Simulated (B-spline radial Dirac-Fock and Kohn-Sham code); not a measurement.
Internal conversion coefficients of U at 2000 keV

Z = 92 (uranium), transition energy 2000 keV. These are calculated numbers from a radial finite-basis atomic code; the model is a Dirac-Hartree-Slater potential of the neutral atom with a Latter tail (no hole, which puts coefficients of high multipoles low close above an edge), finite nucleus with surface currents. Subshells that would emit electrons below 1 keV are left out, and so is internal pair formation.

Input file task.json (cfg lists n, l and occupation; rrms is the nuclear radius in fm):

```json
{"items": [{
  "Z": 92,
  "q": 0,
  "cfg": [[1, 0, 2], [2, 0, 2], [2, 1, 6], [3, 0, 2], [3, 1, 6], [3, 2, 10], [4, 0, 2], [4, 1, 6], [4, 2, 10], [4, 3, 14], [5, 0, 2], [5, 1, 6], [5, 2, 10], [5, 3, 3], [6, 0, 2], [6, 1, 6], [6, 2, 1], [7, 0, 2]],
  "A": 238,
  "rrms": 5.8571,
  "do": "conversion",
  "gamma": [2000],
  "edges": {"K": 115606.0, "L1": 21757.0, "L2": 20948.0, "L3": 17166.0, "M1": 5548.0, "M2": 5182.0, "M3": 4303.0, "M4": 3728.0, "M5": 3552.0, "N1": 1439.0, "N2": 1271.0, "N3": 1043.0, "N4": 778.3, "N5": 736.2, "N6": 388.2, "N7": 377.4, "O1": 321.0, "O2": 257.0, "O3": 192.0, "O4": 102.8, "O5": 94.2}
}]}
```

Launch: `python xray2_run.py task.json out`

```tsv
subshell	electron energy (keV)	E5	M1	M2	M4	M5
K	1884.39	0.0128	0.00497	0.0119	0.0277	0.0393
L1	1978.24	0.00259	0.000831	0.00207	0.00545	0.00828
L2	1979.05	0.00135	9.10e-05	0.000268	0.00108	0.00196
L3	1982.83	9.54e-05	4.90e-06	1.30e-05	0.000156	0.000449
M1	1994.45	0.000639	0.000198	0.000497	0.00134	0.00205
M2	1994.82	0.000373	2.45e-05	7.26e-05	0.000297	0.000541
M3	1995.70	2.78e-05	1.37e-06	3.69e-06	4.64e-05	0.000135
M4	1996.27	8.53e-07	5.83e-09	3.21e-08	7.80e-07	2.60e-06
M5	1996.45	1.31e-07	1.51e-08	2.00e-08	8.35e-08	3.34e-07
total		0.0183	0.00620	0.0150	0.0367	0.0537
```

Q: For a pure M1 transition, what fraction of decays emits a photon?

A: 1/(1 + α) = 0.994 with the total α = 0.00620; the total includes the outer subshells that are not listed, and pair formation is not counted.
